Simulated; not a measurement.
Reactions of `BrC1B[SiH2]1`.

Gas-phase electronic energies from the program, PBE0-D4/def2-TZVP geometries. CCSD(T)/CBS is the MP2 limit (def2-TZVPP, def2-QZVPP) plus CCSD(T) − MP2 in def2-TZVPP, frozen cores. This one scheme is used for every species, atoms too. Functionals use def2-TZVPP. Open shells (•) are unrestricted, without spin–orbit coupling. Spin–orbit coupling would lower the free atoms: a little for B, C, Si; clearly for Br. For Br outer-core shells are correlated without core-valence functions, so the limit isn't a true one: a few kJ/mol of doubt a bond, and 10 to 20 or more in all where bonds break to atoms. Scalar relativity is left out up to krypton. One conformer a species, not always the lowest.

```csv
reaction,ωB97M-V (kJ/mol),CCSD(T)/def2-SVP (kJ/mol),B97M-V (kJ/mol)
`BrC1B[SiH2]1` → B• + Br• + C• + 4 H• + Si•,2543,2379,2567
`BrC1B[SiH2]1` → `Br[SiH]1BC1`,-156,-146,-154
`BrC1B[SiH2]1` + H₂ → `B1C[SiH2]1` + HBr,-76,-87,-78
`BrC1B[SiH2]1` + `[OH][AlH][OH]` → `[OH][Al]([OH])[CH]1B[SiH2]1` + HBr,-126,-129,-122
```

Problem. Give the CCSD(T)/CBS values in the same order. (Best estimate.)

Solution. Computed: 2532, -153, -71, -124 kJ/mol.

Largest T1 diagnostic: 0.014, for `[OH][Al]([OH])[CH]1B[SiH2]1`.

Wall times of runs on species here (2 to 12 atoms): CCSD(T)/def2-SVP single point (7 runs), 0.1 to 12 s each; PBE0-D4/def2-TZVP vibrational analysis (7 runs), 0.15 s to 5.2 min each. They ran on 2 to 4 threads of various AMD EPYC, Arm Neoverse and Intel Xeon processors (where recorded). Some hosts were shared, and the program was a development build.
